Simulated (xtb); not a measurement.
Species: CH6B2, SMILES `BBC` (charge 0, multiplicity 1).

### Question
Give a relaxed geometry from GFN2-xTB (xtb).

### Answer
One answer among several that fit: the end point of this relaxation (other conformers can exist; outside a Z-matrix the atoms follow the SMILES, hydrogens last).
Bonded distances (Å): B1–B2 1.623, B1–H4 1.174, B1–H5 1.174, B2–C3 1.585, B2–H6 1.180, C3–H7 1.090, C3–H8 1.090, C3–H9 1.088. Angles (°): B2–B1–H4 122.8, B2–B1–H5 122.8, H4–B1–H5 114.4, B1–B2–C3 124.6, B1–B2–H6 121.4, C3–B2–H6 114.0, B2–C3–H7 110.4, B2–C3–H8 109.6, B2–C3–H9 115.1, H7–C3–H8 105.7, H7–C3–H9 107.9, H8–C3–H9 107.7.
